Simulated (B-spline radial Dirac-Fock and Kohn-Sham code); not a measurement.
The computed values come from an atomic code on a B-spline grid: relaxed Dirac-Fock hole states (ΔSCF) with Breit and QED corrections and a finite nucleus. Free atoms and ions in their tabulated ground configurations, energies from the vacuum level.

Question: Order these levels by binding energy, lowest first.
A. Ra⁺ 4f7/2
B. Os⁶⁺ 4d3/2
C. Zn⁷⁺ 3s
D. Sb⁶⁺ 3d3/2
E. Hf²⁺ 4p1/2
F. Os²⁺ 4p1/2

Answer: A (293.0 eV), C (304.5 eV), B (390.2 eV), E (467.7 eV), F (582.8 eV), D (631.2 eV).
